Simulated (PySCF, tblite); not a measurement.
Isomers of C5H6FNO. All values are computed: GFN2-xTB (tblite) harmonic vibrations without scaling, gas phase. The method is semi-empirical: single wavenumbers can be off by several per cent or more. One conformer each.

Electronic energies: PBE0/pcSseg-1 single points on the GFN2-xTB geometries (PySCF, gas phase).

```tsv
SMILES	electronic energy, lowest = 0 (kcal/mol)
C#C[C@@H](F)CC(N)=O	13.7
Cc1cc(CF)no1	9.8
N#CC[C@@H](C=O)CF	0.0
CC(=O)/N=C/C=C\F	2.9
C#C[C@@H](CF)C(N)=O	14.3
O=CN[C@@H]1C=C[C@H]1F	8.8
```

How do GFN2-xTB zero-point energies change the relative energies?

```json
{"SMILES": "N#CC[C@@H](C=O)CF", "ZPE (kcal/mol)": "63.6", "of it from modes above 1550 cm⁻¹": "31.1", "electronic (kcal/mol)": "0.0", "with ZPE, lowest = 0 (kcal/mol)": "0.0", "lowest mode (cm⁻¹)": "46", "rings": "0"}
{"SMILES": "CC(=O)/N=C/C=C\\F", "ZPE (kcal/mol)": "62.9", "of it from modes above 1550 cm⁻¹": "33.5", "electronic (kcal/mol)": "2.9", "with ZPE, lowest = 0 (kcal/mol)": "2.2", "lowest mode (cm⁻¹)": "38", "rings": "0"}
{"SMILES": "O=CN[C@@H]1C=C[C@H]1F", "ZPE (kcal/mol)": "64.2", "of it from modes above 1550 cm⁻¹": "31.2", "electronic (kcal/mol)": "8.8", "with ZPE, lowest = 0 (kcal/mol)": "9.5", "lowest mode (cm⁻¹)": "47", "rings": "1"}
{"SMILES": "Cc1cc(CF)no1", "ZPE (kcal/mol)": "64.8", "of it from modes above 1550 cm⁻¹": "28.3", "electronic (kcal/mol)": "9.8", "with ZPE, lowest = 0 (kcal/mol)": "11.0", "lowest mode (cm⁻¹)": "24", "rings": "1"}
{"SMILES": "C#C[C@@H](F)CC(N)=O", "ZPE (kcal/mol)": "63.2", "of it from modes above 1550 cm⁻¹": "33.4", "electronic (kcal/mol)": "13.7", "with ZPE, lowest = 0 (kcal/mol)": "13.3", "lowest mode (cm⁻¹)": "37", "rings": "0"}
{"SMILES": "C#C[C@@H](CF)C(N)=O", "ZPE (kcal/mol)": "63.0", "of it from modes above 1550 cm⁻¹": "33.3", "electronic (kcal/mol)": "14.3", "with ZPE, lowest = 0 (kcal/mol)": "13.8", "lowest mode (cm⁻¹)": "32", "rings": "0"}
```

The zero-point energies span 1.9 kcal/mol, from `CC(=O)/N=C/C=C\F` to `Cc1cc(CF)no1`. The order is unchanged.

And how do the electronic energies of GFN2-xTB itself compare?

`N#CC[C@@H](C=O)CF` 16.9; `CC(=O)/N=C/C=C\F` 8.2; `O=CN[C@@H]1C=C[C@H]1F` 13.4; `Cc1cc(CF)no1` 0.0; `C#C[C@@H](F)CC(N)=O` 20.0; `C#C[C@@H](CF)C(N)=O` 19.1 kcal/mol, lowest = 0. Against the energies above, taken from the same isomer `N#CC[C@@H](C=O)CF`, the largest difference is 26.7 kcal/mol.

What do entropy and thermal enthalpy add at 298.15 K and 1 bar (rigid rotor, harmonic oscillator, one conformer each)?

| SMILES | point group | symmetry number | S (cal/(mol K)) | H − H(0) (kcal/mol) | ZPE + H − H(0) − TS (kcal/mol) |
| --- | --- | --- | --- | --- | --- |
| N#CC[C@@H](C=O)CF | C1 | 1 | 93.3 | 6.03 | 41.8 |
| CC(=O)/N=C/C=C\F | C1 | 1 | 96.0 | 6.27 | 40.5 |
| O=CN[C@@H]1C=C[C@H]1F | C1 | 1 | 87.3 | 5.39 | 43.6 |
| C#C[C@@H](F)CC(N)=O | C1 | 1 | 92.8 | 6.14 | 41.7 |
| C#C[C@@H](CF)C(N)=O | C1 | 1 | 93.9 | 6.22 | 41.3 |

Not tabulated: `Cc1cc(CF)no1` (lowest mode only 24 cm⁻¹).

Wall times with 14 atoms in the input, where recorded: PBE0/pcSseg-1 NMR shielding in PySCF (6 runs), 25 to 77 s each. They ran on one thread of various Arm Neoverse and Intel Xeon processors (where recorded). Each time covers all that its run computed. Some hosts were shared with other jobs.
